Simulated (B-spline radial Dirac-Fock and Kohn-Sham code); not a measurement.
Magnetic form factor of the 5f shell of Pu

System: the Pu atom in the configuration [Rn] 5f7 7s1 (not the ground configuration).

The computed values come from a radial finite-basis atomic code: configuration-average Dirac-Fock orbitals. ⟨j_K⟩ is the integral of the 5f radial density with the spherical Bessel function j_K(4πsr), s = sin θ/λ.

```csv
s (Å⁻¹),⟨j0⟩,⟨j2⟩,⟨j4⟩,⟨j6⟩
0,1.0000,0.0000,0.0000,0.0000
0.05,0.9427,0.0223,0.0005,0.0000
0.1,0.8056,0.0705,0.0047,0.0004
0.15,0.6418,0.1198,0.0141,0.0021
0.2,0.4834,0.1582,0.0270,0.0052
0.25,0.3451,0.1820,0.0415,0.0097
0.3,0.2325,0.1919,0.0559,0.0151
0.35,0.1455,0.1901,0.0688,0.0212
0.4,0.0817,0.1796,0.0793,0.0275
0.45,0.0373,0.1632,0.0871,0.0338
0.5,0.0084,0.1435,0.0919,0.0397
0.6,-0.0171,0.1016,0.0935,0.0494
0.7,-0.0179,0.0642,0.0865,0.0554
0.8,-0.0089,0.0355,0.0744,0.0576
0.9,0.0017,0.0159,0.0602,0.0565
1,0.0104,0.0042,0.0459,0.0527
1.1,0.0160,-0.0017,0.0331,0.0471
1.2,0.0186,-0.0035,0.0224,0.0407
1.4,0.0174,-0.0011,0.0079,0.0274
1.6,0.0123,0.0035,0.0010,0.0162
```

Radial moments of the shell: ⟨r²⟩ = 3.339, ⟨r⁴⟩ = 46.08, ⟨r⁶⟩ = 2198 in powers of bohr.
